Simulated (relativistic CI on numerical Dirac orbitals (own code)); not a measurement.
# Slater and spin-orbit integrals, Rf45+

These numbers are calculated, not measured: Dirac-Coulomb-Breit CI, separate exchange-only KLI orbitals for each configuration, model QED (radiative potential, 1s self-energy scaled to tabulated hydrogen-like ionisation energies), unscaled Slater integrals (own radial code, finite nucleus).

Slater integrals F^k, G^k are unscaled and averaged over j, outside the closed core [Ar] 3d10; ζ comes from projecting the Hamiltonian with its Breit term on Σ l·s of the shell.

- 4s2 4p6 4d10 4f13: ζ(4f) = 56699 cm⁻¹; <r>(4f) = 0.27, <r^2>(4f) = 0.08331 (bohr units).
- 4s2 4p6 4d9 4f14: ζ(4d) = 280360 cm⁻¹; <r>(4d) = 0.2866, <r^2>(4d) = 0.09422 (bohr units).
- 4s2 4p6 4d10 4f12 5s: F^2(4f,4f) = 392450, F^4(4f,4f) = 256350, F^6(4f,4f) = 187640, ζ(4f) = 57482, G^3(4f,5s) = 56158 cm⁻¹; <r>(4f) = 0.2686, <r^2>(4f) = 0.08242, <r>(5s) = 0.4732, <r^2>(5s) = 0.2501 (bohr units).

Averages of the first 10 configurations, taken without configuration mixing, which lowers the lowest level and can move excited configurations by several eV; other configurations of the list can lie among them:

```json
{"Configuration": "4s2 4p6 4d10 4f13", "Parity": "odd", "States": "14", "Average energy above the lowest level (eV)": "10.7"}
{"Configuration": "4s2 4p6 4d9 4f14", "Parity": "even", "States": "10", "Average energy above the lowest level (eV)": "492.2"}
{"Configuration": "4s2 4p6 4d10 4f12 5s", "Parity": "even", "States": "182", "Average energy above the lowest level (eV)": "356.6"}
{"Configuration": "4s2 4p6 4d10 4f11 5s2", "Parity": "odd", "States": "364", "Average energy above the lowest level (eV)": "718.3"}
{"Configuration": "4s2 4p6 4d10 4f12 5p", "Parity": "odd", "States": "546", "Average energy above the lowest level (eV)": "570.4"}
{"Configuration": "4s2 4p5 4d10 4f14", "Parity": "odd", "States": "6", "Average energy above the lowest level (eV)": "1040.3"}
{"Configuration": "4s2 4p6 4d10 4f11 5s 5p", "Parity": "even", "States": "4368", "Average energy above the lowest level (eV)": "928.0"}
{"Configuration": "4s2 4p6 4d10 4f12 5d", "Parity": "even", "States": "910", "Average energy above the lowest level (eV)": "794.4"}
{"Configuration": "4s2 4p6 4d9 4f13 5s", "Parity": "odd", "States": "280", "Average energy above the lowest level (eV)": "834.6"}
{"Configuration": "4s2 4p6 4d10 4f11 5p2", "Parity": "odd", "States": "5460", "Average energy above the lowest level (eV)": "1146.5"}
```

The calculation behind this took 3.6 s (wall time) on one thread (processor not recorded).
